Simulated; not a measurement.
Reaction (ligand exchange at a Ge–C bond): `C[C](C)(C)[Ge]([F])([F])[C](C)(C)C` + H–F → `C[C](C)(C)[Ge]([F])([F])[F]` + `CC(C)C`

Calculated with an electronic-structure code (gas phase, PBE0-D4/def2-TZVP geometries, no zero-point term in ΔE). CCSD(T)/CBS adds triple-zeta CCSD(T) − MP2 to the extrapolated MP2 energy (def2 sets, frozen cores). This one scheme is used for every species. Functionals use def2-TZVPP. For Ge outer-core shells are correlated without core-valence functions, which leaves a few kJ/mol of doubt a bond. Scalar relativity is left out up to krypton.

`C[C](C)(C)[Ge]([F])([F])[C](C)(C)C`:

```xyz
29

C     0.815    1.158    1.872
C     0.670    1.568    0.410
C     0.180    3.010    0.312
C     2.001    1.418   -0.322
Ge   -0.678    0.437   -0.469
F    -0.692    0.930   -2.144
F    -2.238    0.959    0.118
C    -0.730   -1.529   -0.452
C    -1.812   -1.959   -1.439
C     0.624   -2.085   -0.878
C    -1.087   -2.007    0.953
H     1.523    1.828    2.372
H    -0.134    1.220    2.410
H     1.201    0.140    1.977
H     0.913    3.675    0.783
H     0.060    3.327   -0.727
H    -0.777    3.149    0.820
H     2.399    0.402   -0.256
H     2.742    2.090    0.127
H     1.912    1.680   -1.379
H    -1.880   -3.053   -1.450
H    -2.793   -1.566   -1.160
H    -1.590   -1.624   -2.455
H     0.921   -1.728   -1.867
H     0.573   -3.179   -0.924
H     1.416   -1.827   -0.169
H    -2.042   -1.596    1.289
H    -1.174   -3.099    0.956
H    -0.324   -1.738    1.688
```

H–F:

```xyz
2

F     0.047    0.336    0.311
H    -0.047   -0.336   -0.311
```

`C[C](C)(C)[Ge]([F])([F])[F]`:

Z-matrix (Å, degrees):
```
C
C 1 1.526
H 1 1.092 2 112.0
H 1 1.095 2 109.0 3 119.1
H 1 1.092 2 112.0 3 -121.9
C 2 1.527 1 110.8 3 179.2
C 2 1.526 1 110.8 3 -57.3
Ge 2 1.948 1 108.1 3 61.0
H 6 1.092 2 112.0 1 -57.3
H 6 1.092 2 112.0 1 -179.1
H 6 1.095 2 109.0 1 61.8
H 7 1.092 2 112.0 1 57.4
H 7 1.095 2 109.0 1 -61.7
H 7 1.093 2 112.0 1 179.2
F 8 1.719 2 113.6 1 59.2
F 8 1.719 2 113.6 1 -60.8
F 8 1.719 2 113.6 1 179.2
```

`CC(C)C`:

Z-matrix (Å, degrees):
```
C
C 1 1.522
H 1 1.093 2 111.4
H 1 1.093 2 111.4 3 120.6
H 1 1.095 2 110.6 3 -119.7
C 2 1.522 1 111.0 3 -178.3
C 2 1.522 1 111.0 3 57.8
H 2 1.098 1 107.9 3 -60.2
H 6 1.093 2 111.4 1 178.4
H 6 1.095 2 110.6 1 -61.9
H 6 1.093 2 111.4 1 57.8
H 7 1.093 2 111.4 1 -178.3
H 7 1.095 2 110.6 1 62.0
H 7 1.093 2 111.4 1 -57.7
```

```csv
species,BHLYP-D4 energy (Eh)
`C[C](C)(C)[Ge]([F])([F])[C](C)(C)C`,-2592.43297
H–F,-100.45188
`C[C](C)(C)[Ge]([F])([F])[F]`,-2534.50275
`CC(C)C`,-158.41641
```

Work out ΔE.

ΔE = (-2534.50275) + (-158.41641) − (-2592.43297) − (-100.45188) = -0.03431 Eh = -90.1 kJ/mol. CCSD(T)/CBS gives -70.1 kJ/mol.

Largest T1 diagnostic among the species: 0.011.

In def2-TZVPP, CCSD(T) changes the Hartree–Fock value by +57.9 kJ/mol (the triples alone add +7.3 kJ/mol) and MP2 changes it by +64.3 kJ/mol. Leaving LDA and LC-ωPBE aside and taking each functional with its dispersion term where it has one, the values, not all of them listed here, spread over 24.8 kJ/mol, from B2PLYP to revPBE-D4. LDA lies +24.1 kJ/mol from PBE without D4.

Wall-clock times of runs on species here (2 to 29 atoms): BHLYP-D4/def2-TZVPP single point (4 runs), 0.2 to 10 s each on 2 to 11 threads, plus one NVIDIA H100 GPU for 2 of the runs; revPBE-D4/def2-TZVPP single point (4 runs), 0.15 to 13 s each on 2 to 11 threads, plus one NVIDIA H100 GPU for 2 of the runs; PBE-D4/def2-TZVPP single point (4 runs), 0.2 to 13 s each on 2 to 11 threads, plus one NVIDIA H100 GPU for 2 of the runs; LC-wPBE/def2-TZVPP single point (3 runs), 1.4 to 14 s each on 3 to 11 threads, plus one NVIDIA H100 GPU for 2 of the runs; PBE0-D4/def2-TZVP vibrational analysis (2 runs), 1.2 to 83 s each on 2 to 4 threads; CCSD(T)/def2-TZVPP single point (4 runs), 0.25 s to 2 min each on 2 to 11 threads, plus one NVIDIA H100 GPU for 2 of the runs. They ran on AMD EPYC 7R13 or Intel Xeon 6975P-C (where recorded). Some hosts and some GPUs were shared, so the times are rough. The program was a development build.
